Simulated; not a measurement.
The numbers below are computed, except where a source is named.
Initial-state core-level shifts of the polonium ion Po+ when its valence configuration changes from [Hg] 6p3. Level of theory: Dirac Kohn-Sham, PBEsol, spin-unpolarised, spherical densities, point nucleus; open shells fill j = l - 1/2 first (a radial shooting solver on a logarithmic mesh with Libxc functionals). Shifts are changes of the shell-averaged eigenvalues in eV (positive: less bound).

| valence | 2p | 3s | 4d | 5p |
|---|---|---|---|---|
| [Xe] 4f13 5d10 6s2 6p4 | -23.680 | -26.262 | -21.296 | -9.657 |
| [Xe] 4f12 5d10 6s2 6p5 | -48.189 | -53.421 | -43.055 | -19.400 |
| [Xe] 4f14 5d10 6s1 6p4 | -2.027 | -2.040 | -2.036 | -1.988 |
| [Xe] 4f12 5d9 6s2 6p6 | -55.668 | -60.740 | -50.120 | -25.318 |
| [Xe] 4f11 5d10 6s2 6p6 | -73.510 | -81.454 | -65.250 | -29.225 |
| [Xe] 4f14 5d9 6s2 6p4 | -7.011 | -6.905 | -6.751 | -5.862 |
| [Xe] 4f12 5d10 6s1 6p6 | -50.096 | -55.342 | -44.966 | -21.238 |
| [Xe] 4f14 5d10 6p5 | -3.978 | -4.004 | -3.996 | -3.897 |
| [Xe] 4f14 5d9 6p6 | -10.847 | -10.766 | -10.599 | -9.576 |

Timing: 10 timed runs behind this took 0.2 to 0.21 s of wall time each (median 0.2 s), on one thread (processor not recorded).
